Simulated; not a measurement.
Isoelectronic series with 20 electrons, all held in the configuration [Ar] 4s2, which need not be the ground one along the series. Calculated with a radial shooting solver on a logarithmic mesh with Libxc functionals: scalar-relativistic Kohn-Sham, r2SCAN, spin-unpolarised, spherical densities, finite nucleus; meta-GGA in the generalised Kohn-Sham scheme; Fermi nuclear charge, rms radius of each element as measured or else 0.836 A^(1/3) + 0.57 fm. Total energies (hartree) and orbital eigenvalues (eV):

ion    E (hartree)         4s         3p
Ca      -680.51084    -3.8318   -28.9530
Ni8+   -1493.38116  -120.3400  -267.5162
Kr16+  -2642.97262  -353.9343  -708.9634
Ru24+  -4140.00677  -703.1592  -1351.077
Te32+  -5999.62519  -1171.380  -2197.106
Nd40+   -8241.8788  -1763.964  -3252.083
Er48+  -10892.8181  -2488.306  -4522.475
Os56+  -13986.5686  -3354.350  -6016.172
Po64+  -17567.9033  -4375.411  -7742.571
U72+   -21696.1738  -5569.447  -9712.727
Fm80+  -26455.3911  -6961.801  -11939.47
Hs88+  -31961.4925  -8587.966  -14437.68
Lv96+  -38383.0167  -10499.29  -17224.56

Timing: 13 timed runs behind this took 0.05 to 0.06 s of wall time each (median 0.05 s), on one thread (processor not recorded).
